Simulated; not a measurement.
Reactions of CH$_{5}$BO$_{3}$, SMILES `COB(O)O`.

Calculated with an electronic-structure code (gas phase, PBE0-D4/def2-TZVP geometries, no zero-point term in ΔE). CCSD(T)/CBS is the MP2 limit (def2-TZVPP, def2-QZVPP) plus CCSD(T) − MP2 in def2-TZVPP, frozen cores. This one scheme is used for every species. Open shells (•) are unrestricted, without spin–orbit coupling. Elements past krypton have def2 core potentials. For Br, Ge, Mo, Te outer-core shells are correlated without core-valence functions, which leaves a few kJ/mol of doubt a bond. Scalar relativity is left out up to krypton. Each species was taken in one conformer, which may not be the lowest.

```
                                                                                    reaction  HF/CBS(def2) (kcal/mol)  CCSD(T)/CBS(def2) (kcal/mol)
                                   `COB(O)O` + `O=C[Te][SiH3]` → `OB(O)[Te][SiH3]` + `COC=O`                      7.8                           8.0
                                       `COB(O)O` + `N[SiH](O)Br` → `CN[SiH](O)Br` + `OB(O)O`                     -1.5                          -3.4
                                 `COB(O)O` + `C[SiH2]OC(C)=O` → `C[SiH2]OB(O)O` + `COC(C)=O`                     -5.6                          -5.3
                        `COB(O)O` + `C[O][GeH]([OH])[Cl]` → `C[O][GeH]([Cl])[O]C` + `OB(O)O`                      0.5                          -0.2
                     `COB(O)O` + `[CH3][Al]([CH3])[OH]` → `[CH3][Al]([CH3])[O]B(O)O` + CH₃OH                     -2.4                          -1.1
                                                      `COB(O)O` + `CCS` → `CCSB(O)O` + CH₃OH                     20.9                          15.2
                                                 `COB(O)O` + silanol → `COB(O)O[SiH3]` + H₂O                      2.8                           1.2
                                                             `COB(O)O` → `CO[B]O`• + `[OH]`•                    117.7                         153.8
                                                `COB(O)O` + `OB(O)O` → `OB(O)OB(O)O` + CH₃OH                      3.7                           3.0
`COB(O)O` + `C[O][Mo](=[O])([OH])([Cl])[Cl]` → `COB(O)OC` + `[O]=[Mo]([OH])([OH])([Cl])[Cl]`                      5.2                           6.8
```

Largest T1 diagnostic: 0.024, for `[O]=[Mo]([OH])([OH])([Cl])[Cl]`.

Wall times of runs on species here (2 to 15 atoms): PBE0-D4/def2-TZVPP single point (26 runs), 0.2 to 8 s each on 2 to 4 threads, plus one NVIDIA H100 GPU for 7 of the runs; MP2/def2-QZVPP single point (21 runs), 3.4 to 44 s each on 2 to 4 threads, plus one NVIDIA H100 GPU for 9 of the runs; CCSD(T)/def2-TZVPP single point (26 runs), 0.3 s to 8.9 min each on 2 to 4 threads, plus one NVIDIA H100 GPU for 11 of the runs; PBE0-D4/def2-TZVP vibrational analysis (15 runs), 0.8 s to 4.7 min each on 2 to 4 threads, plus one NVIDIA H100 GPU for one of the runs. They ran on various AMD EPYC, Arm Neoverse and Intel Xeon processors (where recorded). Some hosts and some GPUs were shared, and the program was a development build.
